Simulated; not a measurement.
Species: Cm+. Configuration: [Rn] 5f7 6d2 (not the ground configuration). All-electron calculation, Dirac Kohn-Sham, PBE, spin-unpolarised, spherical densities, point nucleus; open shells fill j = l - 1/2 first. Program: a radial shooting solver on a logarithmic mesh with Libxc functionals.

Normalised radial functions P(r) = r R(r) (large component), r in bohr:

r           5d5/2    6s1/2
0.002154   0.0002   0.1162
0.003453   0.0006   0.1357
0.005535   0.0023   0.1375
0.008874   0.0083   0.0992
0.01423    0.0280  -0.0005
0.02281    0.0849  -0.1427
0.03657    0.2189  -0.2039
0.05863    0.4296  -0.0056
0.09399    0.4957   0.2836
0.1507    -0.0095   0.0127
0.2416    -0.7098  -0.4007
0.3873    -0.1251   0.2998
0.6209     1.1593   0.3596
0.9954     1.0081  -0.8538
1.596      0.2575  -0.8393
2.559      0.0180  -0.2028
4.102      0.0002  -0.0117
6.576      0.0000  -0.0001
10.54      0.0000  0.0000

5d5/2: eigenvalue -120.35 eV, 2 radial nodes at r = 0.150, 0.404 bohr, <r> = 0.817 bohr, 90 % of the charge inside 1.19 bohr. 6s1/2: eigenvalue -60.311 eV, 5 radial nodes at r = 0.0142, 0.0591, 0.152, 0.334, 0.717 bohr, <r> = 1.35 bohr, 90 % of the charge inside 1.92 bohr.

The run behind this needed 0.32 s on one thread (processor not recorded).
